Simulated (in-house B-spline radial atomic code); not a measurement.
RPA and G0W0 for Ac3+, [Xe] 4f14 5d10 6s2 6p6, as one setting changes: the radius of a hard wall (bohr). Start: Hartree-Fock. A dash marks a level of low quasi-particle weight. Computed with an all-electron radial atomic-structure program (B-spline basis): all electrons, scalar-relativistic (spin-free one-electron X2C), finite nucleus, each spin shell either full or empty, empty states to l = 9 with an (l + 1/2)⁻⁴ tail; G0W0 by contour deformation at full frequency.

Without the two-electron picture change, the correlation of inner shells comes somewhat too large for so heavy an element.

Spin-orbit coupling, left out, splits p levels strongly here.

| radius of a hard wall (bohr) | mean-field level (eV) | G0W0 level (eV) | RPA correlation (Eh) |
| --- | --- | --- | --- |
| 2 | 28.493 | 6p 26.817 | -7.6493 |
| 2.5 | -21.233 | 6p -22.650 | -7.4881 |
| 3 | -37.35 | 6p -38.62 | -7.4217 |
| 3.5 | ? | ? | ? |
| 4 | -45.39 | 6p -46.47 | -7.378 |
| 5 | ? | ? | ? |
| 6 | -46.59 | 6p -47.55 | -7.3675 |
| 8 | -46.60 | 6p -47.56 | -7.3655 |
| 12 | -46.60 | 6p -47.56 | -7.3637 |

Q: What belongs in the row for 5?

A: mean-field level (eV): -46.47; G0W0 level (eV): 6p -47.46; RPA correlation (Eh): -7.3697.

Q: What belongs in the row for 3.5?

A: mean-field level (eV): -43.20; G0W0 level (eV): 6p -44.36; RPA correlation (Eh): -7.3914.

Run times: 8 timed runs behind this needed 5.6 to 7.9 s of wall time each (median 7.4 s), on one thread (processor not recorded).
